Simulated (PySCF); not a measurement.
Molecule: 4-bromotoluene (Cc1ccc(Br)cc1, C$_{7}$H$_{7}$Br).

Cartesian coordinates in Å; atom numbers follow the order of the lines, from 1:
```xyz
15

C    -2.258   -0.201    0.009
C    -0.767   -0.065    0.015
C     0.045   -1.186    0.142
C     1.424   -1.074    0.131
C     1.995    0.178   -0.012
Br    3.897    0.346   -0.025
C     1.211    1.310   -0.144
C    -0.166    1.180   -0.129
H    -2.571   -1.057    0.602
H    -2.614   -0.351   -1.011
H    -2.732    0.695    0.401
H    -0.405   -2.162    0.251
H     2.048   -1.948    0.233
H     1.670    2.281   -0.255
H    -0.781    2.062   -0.231
```

Frames of a GFN2-xTB Langevin trajectory at 300 K; GIAO PBE0/pcSseg-1 shieldings in PySCF, gas phase, non-relativistic; equivalent atoms averaged within each frame.

Chemical shifts δ = σref − σ; $^{13}$C (186.93 ppm), $^{1}$H (31.72 ppm) vs TMS; $^{79}$Br (2622.05 ppm) vs HBr, all at this level. The references are static minima.

How do the shifts (ppm) fluctuate along the trajectory?

Answers


```tsv
time (fs)	C2	C3/C8	C5	C4/C7	C1	Br6	H12/H15	H13/H14	H9/H10/H11
optimised geometry	142.5	135.6	141.5	137.9	23.5	607	7.41	7.66	2.46
250	145.1	137.5	136.4	133.6	19.8	585	7.67	7.37	2.48
425	152.9	141.2	144.1	142.2	25.6	704	8.24	8.54	2.10
625	154.7	136.6	148.2	140.5	22.5	601	6.93	7.23	2.68
800	142.2	135.8	144.4	137.2	22.2	674	7.39	7.43	2.31
1000	143.1	132.8	142.7	138.3	23.4	730	7.60	7.28	2.09
mean of frames	147.6	136.8	143.2	138.4	22.7	659	7.57	7.57	2.33
standard deviation	5.8	3.1	4.3	3.3	2.1	64	0.48	0.55	0.25
```

5 frames give an uncertainty of the mean of about the standard deviation over 2.2 at best, since frames this close in time may not be independent; classical motion lacks zero-point vibration, and the reference would need the same averaging.

Cost: 6 timed runs behind this (PBE0/pcSseg-1 NMR shielding; inputs of 15 atoms) took 38 to 49 s of wall time each (median 39 s), on one thread of Intel Xeon Platinum 8259CL (where recorded). Some hosts were shared with other jobs, which can slow a run.
